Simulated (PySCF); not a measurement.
C2H6BFO, SMILES CB(F)CO. Atoms are numbered in the order given.

```xyz
11

C      1.5990    -0.2427    -0.4409
B      0.3595     0.1700     0.4190
F      0.5259     0.7204     1.6319
C     -1.1382     0.0066    -0.0616
O     -1.1933    -0.5853    -1.3451
H      1.4190    -1.2127    -0.9303
H      1.6921     0.4883    -1.2650
H      2.5439    -0.2598     0.1215
H     -1.6752    -0.5911     0.7073
H     -1.6123     1.0122    -0.0357
H     -2.1162    -0.6722    -1.6042
```
Charge 0, spin multiplicity 1.

Geometry: ωB97X-D3(BJ)/def2-SVP. This is a generated structure with no PubChem entry under its InChIKey; it may be hypothetical. The values are those of a single conformer.

The numbers are results of PBE/def2-TZVP (PySCF), not measurements.

ESP charges are fitted to the potential on shells at 1.4 to 2.0 van der Waals radii. Atomic charges (e):

```
atom  ESP fit  Mulliken  Löwdin  meta-Löwdin    IAO
----  -------  --------  ------  -----------  -----
C1      -0.73     -0.43   -0.26        -0.49  -0.61
B2       0.73      0.26   -0.68         0.44   0.54
F3      -0.34     -0.21    0.34        -0.27  -0.29
C4      -0.11     -0.13   -0.32        -0.14  -0.24
O5      -0.61     -0.41   -0.01        -0.53  -0.55
H6       0.19      0.15    0.16         0.15   0.18
H7       0.18      0.14    0.17         0.15   0.18
H8       0.17      0.13    0.14         0.13   0.16
H9       0.05      0.11    0.15         0.11   0.14
H10      0.06      0.11    0.15         0.11   0.14
H11      0.42      0.29    0.17         0.34   0.36
```

Computed Mayer and Wiberg (Löwdin basis) orders of the bonds:
```csv
bond,Mayer,Wiberg
C1–B2,1.08,1.36
B2–F3,1.26,2.05
B2–C4,1.02,1.23
C4–O5,1.02,1.57
C1–H6,0.94,0.85
C1–H7,0.92,0.83
C1–H8,0.95,0.87
C4–H9,0.91,0.83
C4–H10,0.91,0.83
O5–H11,0.90,1.03
```
